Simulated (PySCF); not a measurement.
beryllium hydride (HBe), doublet, at a GFN2-xTB geometry (such geometries of metal compounds can be far from the true shape).

Input for PySCF:
```python
from pyscf import gto, scf, dft, solvent

mol = gto.M(
    atom='''
Be   -0.000000   -0.000000   -0.262478
H     0.000000    0.000000    1.049910
''',
    basis='def2-svpd',
    charge=0,
    spin=1,
    verbose=3,
)

mf = dft.UKS(mol)
mf.xc = 'pbe'
mf = mf.PCM()
mf.with_solvent.method = 'IEF-PCM'
mf.with_solvent.eps = 7.4257
mf.kernel()
```

**Question.** What does this run give for the number of basis functions, <S^2>?

**Answer.** 
* **number of basis functions**: 20
* **<S^2>**: 0.750

These values belong to the state on which the SCF converged, which isn't shown to be the lowest.
